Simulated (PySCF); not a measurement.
Theory: delta-SCF UKS SCAN, pcX-2 on the ionised atom, pcseg-1 elsewhere, spin-free X2C in PySCF 2.14.0. Geometries: PBE0-D3(BJ)/def2-SVP; isolated species, one conformer each. Values against the vacuum level.

Question: Order these sites by rising C 1s binding energy.
A. C2 in `[CH3:1][C:2](=[O:3])[CH2:4][SH:5]`
B. C5 in `[CH3:1][C:2](=[S:3])[C@@H:4]1[CH2:5][NH:6][SiH2:7][CH2:8]1`
C. C1 in `[CH3:1][O:2][CH2:3][C@@H:4]1[CH2:5][NH:6][SiH2:7][CH2:8]1`
D. C2 in `[CH:1]#[C:2][SiH2:3][C:4]#[N:5]`

Answer: D (291.01 eV), B (291.28 eV), C (292.19 eV), A (293.55 eV).

From the lowest up, the atoms are bonded to: C (triple bond) and Si (291.01); N, C and 2 H (291.28); O and 3 H (292.19); O (double bond) and 2 C (293.55).

Question: Order these sites by rising N 1s binding energy.
A. Nitrogen in `CC(=S)[C@@H]1CN[SiH2]C1`
B. Nitrogen in `COC[C@@H]1CN[SiH2]C1`
C. Nitrogen in `[SiH2](C#C)C#N`

Answer: B (403.95 eV), A (404.23 eV), C (405.46 eV).

The highest is bonded to C (triple bond), the lowest to C, H and Si; the range is 1.51 eV.

Question: Rank by computed Si 1s binding energy, lowest first.
A. Silicon in `O(C)C[C@H]1C[SiH2]NC1`
B. Silicon in `CC(=S)[C@@H]1CN[SiH2]C1`
C. Silicon in `C#C[SiH2]C#N`

Answer: A (1846.15 eV), B (1846.49 eV), C (1848.30 eV).

The highest is bonded to 2 C and 2 H, the lowest to N, C and 2 H; the range is 2.15 eV.

2 of these hole states are spin-contaminated (⟨S²⟩ up to 0.86, against 0.75; counted from 0.85) and less certain.

Cost: 4 timed runs behind this (inputs of 8 to 21 atoms) took 20 s to 7.3 min of wall time each, on one thread of AMD EPYC (where recorded). Some hosts were shared, so the times are rough.
